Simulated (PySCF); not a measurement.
Ranking problems on computed properties.

All species are isolated and taken at one optimised geometry, non-relativistic unless stated. Electronic properties by PySCF.

The conformers computed, where there is a choice (atom-mapped SMILES and torsion angles):
- `[CH3:1][CH2:2][B@@H-:3]1[O:4][C:5]([F:6])=[CH:7][CH:8]=[O+:9]1`: C1–C2–B3–O4 59°
- `[F:1][C@@H:2]1[CH2:3][C@@H:4]1[B:5]1[O:6][CH2:7][CH2:8][O:9]1`: C3–C4–B5–O6 -16°
- `[F:1][SiH2:2]/[CH:3]=[CH:4]/[SiH3:5]`: F1–Si2–C3–C4 0°
- `[CH3:1][O:2][SiH2:3][SeH:4]`: C1–O2–Si3–Se4 161°, H–Se4–Si3–O2 -64°
- `[CH2:1]=[CH:2][CH2:3][c:4]1[cH:5][cH:6][c:7]([B:8]([F:9])[F:10])[s:11]1`: C1–C2–C3–C4 -121°, C2–C3–C4–C5 105°, C6–C7–B8–F9 2°
- `[F:1][C:2]([F:3])=[C:4]([F:5])/[CH:6]=[CH:7]\[O:8][SiH3:9]`: C2–C4–C6–C7 -179°, C6–C7–O8–Si9 180°

The conformers of `C=C[C@@H]1COBO[C@@H]1F` and `C=C(/C=C\F)CB(O)O` aren't listed.

Question: Rank by lowest singlet excitation, highest first (TDDFT PBE0/def2-SVPD at PBE0-D3(BJ)/def2-SVP geometries).
A. `C1[C@H]([C@@H](F)OBO1)C=C`
B. `CC[B@@H-]1OC(F)=CC=[O+]1`
C. `F[C@@H]1C[C@@H]1B1OCCO1`
D. `C=C(/C=C\F)CB(O)O`

Answer: C (7.14 eV), A (6.99 eV), D (5.55 eV), B (3.74 eV).

Q: By how much do the two ends of that ranking differ?

A: By 3.40 eV, between `F[C@@H]1C[C@@H]1B1OCCO1` and `CC[B@@H-]1OC(F)=CC=[O+]1`.

Question: Rank by smallest rotational constant, lowest first (PBE0-D3(BJ)/def2-SVP).
A. `CO[SiH2][SeH]`
B. `FC(F)=C(F)/C=C\O[SiH3]`
C. `F[SiH2]/C=C/[SiH3]`
D. `CC[B@@H-]1OC(F)=CC=[O+]1`
E. `C=CCc1ccc(B(F)F)s1`

Answer: E (0.410 GHz), B (0.475 GHz), C (1.037 GHz), D (1.104 GHz), A (1.228 GHz).

Question: Rank by lowest triplet excitation (Tamm–Dancoff), lowest first (TDA PBE0/def2-SVPD at PBE0-D3(BJ)/def2-SVP geometries).
A. `OB(O)CC(/C=C\F)=C`
B. `F[C@@H]1C[C@@H]1B1OCCO1`
C. `CC[B@@H-]1OC(F)=CC=[O+]1`
D. `C=C[C@@H]1COBO[C@@H]1F`

Answer: C (2.86 eV), A (3.06 eV), D (4.30 eV), B (6.90 eV).

Q: Give the two extremes of that set in kJ/mol.

A: `CC[B@@H-]1OC(F)=CC=[O+]1`: 276 kJ/mol; `F[C@@H]1C[C@@H]1B1OCCO1`: 666 kJ/mol.

Question: Rank by static isotropic polarisability, highest first (PBE0/def2-SVPD at PBE0-D3(BJ)/def2-SVP geometries).
A. `C=C(/C=C\F)CB(O)O`
B. `C=C[C@@H]1COBO[C@@H]1F`
C. `CC[B@@H-]1OC(F)=CC=[O+]1`
D. `[C@@H]1(B2OCCO2)[C@H](F)C1`

Answer: A (85.2 au), C (80.9 au), B (78.6 au), D (74.7 au).

Question: Rank by HOMO–LUMO gap, lowest first (PBE0/def2-SVPD at PBE0-D3(BJ)/def2-SVP geometries).
A. `C=C[C@@H]1COBO[C@@H]1F`
B. `C1C=[O+][B@@H-](OC=1F)CC`
C. `C=C(/C=C\F)CB(O)O`
D. `F[C@@H]1C[C@@H]1B1OCCO1`

Answer: B (4.84 eV), C (5.73 eV), A (7.53 eV), D (8.39 eV).

Wall-clock times: TDDFT PBE0/def2-SVPD (4 runs, 17 atoms), 1.9 to 6 min each; PBE0-D3(BJ)/def2-SVP geometry optimisation (5 runs, 10 to 18 atoms), 46 s to 6.6 min each. They ran on one thread of various Arm Neoverse processors (where recorded). Each time covers all that its run computed. Some hosts were shared with other jobs, which can slow a run.
